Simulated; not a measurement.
Reactions of `O=C[SiH](O)S`.

Gas-phase electronic energies from the program, PBE0-D4/def2-TZVP geometries. CCSD(T)/CBS adds triple-zeta CCSD(T) − MP2 to the extrapolated MP2 energy (def2 sets, frozen cores). This one scheme is used for every species. Functionals use def2-TZVPP. B3LYP here is the variant with VWN-RPA as its local correlation; programs differ in this. One conformer a species, not always the lowest.

| reaction | CCSD(T)/CBS(def2) (kcal/mol) |
| --- | --- |
| `O=C[SiH](O)S` + H₂ → `O[SiH2]S` + `C=O` | -6.9 |
| `O=C[SiH](O)S` + H–F → `O[SiH](F)S` + `C=O` | -38.3 |
| `O=C[SiH](O)S` + CH₄ → `C[SiH](O)C=O` + H₂S | 16.1 |
| `O=C[SiH](O)S` + `BS` → `BSC=O` + `O[SiH2]S` | -2.0 |
| `O=C[SiH](O)S` + `CCS` → `CCSC=O` + `O[SiH2]S` | ? |
| `O=C[SiH](O)S` + H₂S → `O[SiH](S)S` + `C=O` | -17.7 |
| `O=C[SiH](O)S` + `C#CCO` → `O=C[SiH](O)O` + `C#CCS` | ? |
| `O=C[SiH](O)S` + `N[SiH2]O[SiH3]` → `N[SiH](O)S` + `O=C[SiH2]O[SiH3]` | ? |
| `O=C[SiH](O)S` + `O[SiH2][SiH2]O[SiH3]` → `O[SiH2][SiH](O)S` + `O=C[SiH2]O[SiH3]` | -1.3 |

(1) Fill in the missing values. (Best estimate.)

Largest T1 diagnostic: 0.018, for `BSC=O`.

Results:

(1) The calculation gave: `O=C[SiH](O)S` + `CCS` → `CCSC=O` + `O[SiH2]S`: -8.5 kcal/mol; `O=C[SiH](O)S` + `C#CCO` → `O=C[SiH](O)O` + `C#CCS`: -18.5 kcal/mol; `O=C[SiH](O)S` + `N[SiH2]O[SiH3]` → `N[SiH](O)S` + `O=C[SiH2]O[SiH3]`: +0.5 kcal/mol.

Wall-clock times of runs on species here (2 to 13 atoms): PBE0-D4/def2-TZVPP single point (22 runs), 0.05 to 5 s each; PBE0-D4/def2-TZVP vibrational analysis (19 runs), 0.15 s to 4 min each. They ran on 2 to 4 threads of various AMD EPYC, Arm Neoverse and Intel Xeon processors (where recorded). Some hosts were shared, and the program was a development build.
